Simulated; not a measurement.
Reactions of CH8BNSi, SMILES `CB(N)[SiH3]`.

Program: an electronic-structure code. Geometries: PBE0-D4/def2-TZVP. ΔE: electronic, gas phase. CBS: MP2 limit from def2 TZ/QZ plus the TZ coupled-cluster correction, frozen cores. This one scheme is used for every species. Elements past krypton have def2 core potentials. For Mg, Sb, Te outer-core shells are correlated without core-valence functions, which leaves a few kJ/mol of doubt a bond. Each species was taken in one conformer, which may not be the lowest.

Q: Order these by ΔE at CCSD(T)/CBS, lowest first. (An estimate is asked.)
A. `CB(N)[SiH3]` + `C[O][Mg][OH]` → `C[O][Mg][O][SiH3]` + `CBN`
B. `CB(N)[SiH3]` + H₂O → `CB(O)[SiH3]` + NH₃
C. `CB(N)[SiH3]` + `C[SiH2][SiH](O)O` → `CB(O)[SiH3]` + `C[SiH2][SiH](N)O`
D. `CB(N)[SiH3]` + `[CH3][AlH][TeH]` → `[SiH3][CH2][AlH][TeH]` + `CBN`
E. `CB(N)[SiH3]` + NH₃ → `CB(N)N` + SiH₄
F. `CB(N)[SiH3]` + `[SbH3]` → `N[B]([SiH3])[SbH2]` + CH₄
G. `CB(N)[SiH3]` + H₂ → `CB[SiH3]` + NH₃
H. `CB(N)[SiH3]` + `CF` → `NB([SiH3])CF` + CH₄

A: A (-1.47 eV), E (-1.04 eV), D (-0.30 eV), F (-0.22 eV), H (-0.11 eV), B (+0.03 eV), C (+0.42 eV), G (+1.28 eV).

Largest T1 diagnostic: 0.014, for `N[B]([SiH3])[SbH2]`.

Wall times of runs on species here: PBE0-D4/def2-TZVP vibrational analysis (16 runs), 0.15 s to 3.9 min each. They ran on 2 to 4 threads of various AMD EPYC, Arm Neoverse and Intel Xeon processors (where recorded). Some shared hosts; development build.
